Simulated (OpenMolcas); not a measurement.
Multiconfigurational calculation on Rn5+

Input:

```
&GATEWAY
Coord
1

Rn 0.0 0.0 0.0
Basis=ANO-RCC-VDZP
Group=XYZ
NoMove
AngMom=0.0 0.0 0.0
AMFI
&SEWARD
&RASSCF
FileOrb=start.orb
Symmetry=2
Spin=2
nActEl=1 0 0
Inactive=21 19
Ras2=0 3
CIRoot=3 3 1
SDav=3
CIMx=300
Iter=120 100
PrWF=0.3
OrbListing=Nothing
MaxOrb=0
Atom
>>> COPY $Project.JobIph JOB001
&RASSI
NrOfJobIphs=1 3
1 2 3
IphNames
JOB001
EJob
SpinOrbit
DIPRint=1.0
SOCoupling=1000.0
Subsets=2
MEES
Property=10
'ANGMOM' 1 'ANGMOM' 2 'ANGMOM' 3 'MLTPL  1' 1 'MLTPL  1' 2 'MLTPL  1' 3
'AMFI' 1 'AMFI' 2 'AMFI' 3 'MLTPL  2' 6
SOProperty=3
'ANGMOM' 1 'ANGMOM' 2 'ANGMOM' 3
```

A driver script runs the steps one by one and writes start.orb anew before each from the orbitals found so far.

Output, cut to the results:

```
--- SEWARD ---
Basis set label: RN.ANO-RCC...7S6P4D2F1G.

      Electronic valence basis set:
      ------------------
      Associated Effective Charge  86.000000 au
      Associated Actual Charge     86.000000 au
      Nuclear Model: Point charge

      Shell  nPrim  nBasis  Cartesian Spherical Contaminant
         s      25       7        X
         p      22       6        X
         d      16       4                 X
         f      12       2                 X
         g       4       1                 X
                  Relativistic Douglas-Kroll-Hess integrals:
                    - DKH order of Hamiltonian: 2
                    - DKH order of Properties : 0
                  Atomic mean-field integrals
--- RASSCF ---
Wave function specifications:
      -----------------------------

      Number of closed shell electrons          80
      Number of electrons in active shells       1
      Max number of holes in RAS1 space          0
      Max nr of electrons in RAS3 space          0
      Number of inactive orbitals               40
      Number of active orbitals                  3
      Number of secondary orbitals              25
      Spin quantum number                      0.5
      State symmetry                             2
Orbital specifications:
      -----------------------

      Symmetry species                           1   2
                                                ag  au
      Frozen orbitals                            0   0
      Inactive orbitals                         21  19
      Active orbitals                            0   3
      RAS1 orbitals                              0   0
      RAS2 orbitals                              0   3
      RAS3 orbitals                              0   0
      Secondary orbitals                        15  10
      Deleted orbitals                           0   0
      Number of basis functions                 36  32
      Number of CSFs                             3
      Number of root(s) required                 3
      Iter CI   SX   CI       RASSCF       Energy    max ROT     max BLB   max BLB  Level Ln srch  Step   QN
          iter iter root      energy       change     param      element    value   shift minimum  type update
 Nr of preliminary CI iterations:   1
      Total energies have been shifted. Add               -23000.00 au
        1   1    6    0  -527.64318701    0.00E+00   2.36E-01*  21  22 1  5.43E-01*  0.00   0.00    SX    NO
        2   1    4    0  -527.82089091   -1.78E-01*  1.01E-02   17  23 2  6.91E-02*  0.00   0.00    SX    NO
        3   1    4    0  -527.82664320   -5.75E-03*  6.11E-03   21  22 1  2.39E-02*  0.00   0.00    SX    NO
        4   1    3    0  -527.82701484   -3.72E-04*  1.84E-03   16  32 2 -5.23E-03*  0.00   0.00    SX    NO
        5   1    3    0  -527.82704499   -3.01E-05*  4.27E-04   12  28 2  1.64E-03*  0.00   0.78    QN   YES
        6   1    3    0  -527.82704783   -2.85E-06*  4.12E-05   21  22 1  1.62E-04*  0.00   1.02    QN   YES
        7   1    2    0  -527.82704784   -8.57E-09   7.09E-06   21  22 1  2.28E-05   0.00   1.17    QN   YES
      Convergence after  7 iterations
        8   1    2    0  -527.82704784   -2.00E-10   7.09E-06   15  22 1  1.15E-07   0.00   1.17    QN   YES
      Natural orbitals and occupation numbers for root  1
      sym 2:   1.000000   0.000000   0.000000
      Natural orbitals and occupation numbers for root  2
      sym 2:  -0.000000   1.000000   0.000000
      Natural orbitals and occupation numbers for root  3
      sym 2:   0.000000   0.000000   1.000000
::    RASSCF root number  1 Total energy: -23527.82704785
::    RASSCF root number  2 Total energy: -23527.82704784
::    RASSCF root number  3 Total energy: -23527.82704784

--- RASSI ---
SPIN-FREE ENERGIES:
  (Shifted by EMIN (a.u.) =     -23527.8270478458)

 SF State       Relative EMIN(au)   Rel lowest level(eV)    D:o, cm**(-1)      L_eff

     1             0.0000000000        0.0000000000              0.0000         1.0
     2             0.0000000050        0.0000001368              0.0011         1.0
     3             0.0000000050        0.0000001368              0.0011         1.0
     Dipole printing threshold changed to   1.00000000E+00
Eigenvalues of complex Hamiltonian:
   -----------------------------------
  (Shifted by EMIN (a.u.) =     -23527.8270478458)

 SO State       Relative EMIN(au)   Rel lowest level(eV)    D:o, cm**(-1)     J-value

     1            -0.1382719446        0.0000000000              0.0000         0.4
     2            -0.1382719446        0.0000000000              0.0000         0.4
     3             0.0691359752        5.6438570148          45520.7767         1.0
     4             0.0691359752        5.6438570148          45520.7767         1.0
     5             0.0691359794        5.6438571298          45520.7777         1.3
     6             0.0691359794        5.6438571298          45520.7777         1.3
Weights of the five most important spin-orbit-free states for each spin-orbit state.

 SO State  Total energy (au)           Spin-free states, spin, and weights
 -------------------------------------------------------------------------------------------------------
    1        -0.138272       1 0.5  0.3333    3 0.5  0.3333    2 0.5  0.3333
    2        -0.138272       1 0.5  0.3333    3 0.5  0.3333    2 0.5  0.3333
    3         0.069136       1 0.5  0.6667    2 0.5  0.1667    3 0.5  0.1667
    4         0.069136       1 0.5  0.6667    2 0.5  0.1667    3 0.5  0.1667
    5         0.069136       3 0.5  0.5000    2 0.5  0.5000    1 0.5  0.0000
    6         0.069136       3 0.5  0.5000    2 0.5  0.5000    1 0.5  0.0000
...
```

The J values that RASSI prints are effective ones from its own formula and need not be integers or half-integers; the table below assigns J from the states.

Levels above the lowest, from the spin-orbit matrix, grouped by J:

```
Configuration  Term    J  E (cm⁻¹)      g  Term weight %
       6s² 6p   ²P°  1/2       0.0  0.666            100
       6s² 6p   ²P°  3/2     45521  1.334            100
```

Spin-orbit splittings of 6p shells tend to come out small when the coupling is added on scalar orbitals. With one active electron the reference holds no correlation, so core polarisation is missing. The basis is small and was not contracted for so high a charge. Levels of configurations outside the active space are missing.

The term weight is that of the spin-free term in the level, not the purity of its configuration. ° marks odd parity.

Run time: the calculation behind this took 0.93 s (wall time) on one thread (processor not recorded).
